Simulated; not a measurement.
`CS[Si](F)(F)F` + `N=CCCl` → `C/N=C\CCl` + `F[Si](F)(F)S`  (substitution at a C–S bond)

Program: an electronic-structure code. Geometries: PBE0-D4/def2-TZVP. ΔE: electronic, gas phase. CCSD(T)/CBS adds triple-zeta CCSD(T) − MP2 to the extrapolated MP2 energy (def2 sets, frozen cores). Functionals use def2-TZVPP. B3LYP here is the variant with VWN-RPA as its local correlation; programs differ in this. Each species was taken in one conformer, which may not be the lowest.

**Question.** Is it downhill or uphill in electronic energy at CCSD(T)/CBS, and by how much? (Estimate.)

**Answer.** The calculation gave: Uphill: ΔE = +24.0 kJ/mol.

**Question.** What do these levels give: PBE-D4, r2SCAN-D4, B3LYP-D4, ωB97X-V, PBE, r2SCAN, MP2/def2-TZVPP, SCS-MP2/def2-TZVPP, CCSD(T)/def2-TZVPP, HF/def2-QZVPP, SCS-MP2/def2-QZVPP, MP2/CBS(def2)? (An estimate is asked.)

**Answer.** The program gave: PBE-D4 22.7, r2SCAN-D4 23.6, B3LYP-D4 21.6, ωB97X-V 23.9, PBE 21.3, r2SCAN 23.6, MP2/def2-TZVPP 23.0, SCS-MP2/def2-TZVPP 21.4, CCSD(T)/def2-TZVPP 21.1, HF/def2-QZVPP 19.3, SCS-MP2/def2-QZVPP 22.9, MP2/CBS(def2) 25.8 kJ/mol.

Largest T1 diagnostic among the species: 0.012.

Wall times of runs on species here (6 to 11 atoms): PBE-D4/def2-TZVPP single point (4 runs), 2.5 to 3.7 s each; CCSD(T)/def2-TZVPP single point (4 runs), 54 s to 4.3 min each. They ran on 2 to 4 threads of Arm Neoverse V1 (where recorded). Some hosts were shared, and the program was a development build.
